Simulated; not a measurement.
All-electron atom: As3+ in [Ar] 3d10 4s1.75 4f0.25 (fractional occupations, a model configuration).

Method: Dirac Kohn-Sham, LDA (Slater exchange, Perdew-Zunger correlation), spin-unpolarised, spherical densities, point nucleus; open shells fill j = l - 1/2 first; computed with a radial shooting solver on a logarithmic mesh with Libxc functionals.

Energy parts (Ry):
total: -4511.00421
kinetic: 4611.34059
electron-nucleus: -10815.43667
Hartree: 1852.25996
exchange-correlation: -159.16810

Orbitals (lengths in bohr, moments of r in powers of bohr):
orbital  occ.  eigenvalue (Ry)      <r>       <r^4>  small-component weight
1s1/2       2        -862.3441  0.04556  0.00002008                1.42e-02
2s1/2       2        -111.7728   0.2028    0.004091                2.77e-03
2p1/2       2        -100.2603   0.1748    0.002845                2.77e-03
2p3/2       4        -97.57766   0.1785    0.003050                2.71e-03
3s1/2       2        -16.62744   0.5990      0.2749                6.49e-04
3p1/2       2        -12.75560   0.6099      0.3293                5.99e-04
3p3/2       4        -12.38482   0.6206      0.3526                5.83e-04
3d3/2       4         -5.72660   0.6686      0.7122                4.60e-04
3d5/2       6         -5.67234   0.6731      0.7312                4.55e-04
4s1/2    1.75         -3.40975    1.724       17.12                1.07e-04
4f5/2    0.25         -0.75573    4.656       904.1                1.30e-05
4f7/2       0         -0.75571    4.656       904.3                1.30e-05

The highest occupied level is 4f5/2 at -10.282 eV. Summed over all electrons, <r^2> = 21.49 bohr^2, which gives a Langevin (diamagnetic) susceptibility term of -17 x 10^-6 cm^3/mol. The density falls to 0.001 e/bohr^3 at r = 3.24 bohr.

Timing: the calculation behind this took 0.15 s on one thread (processor not recorded).
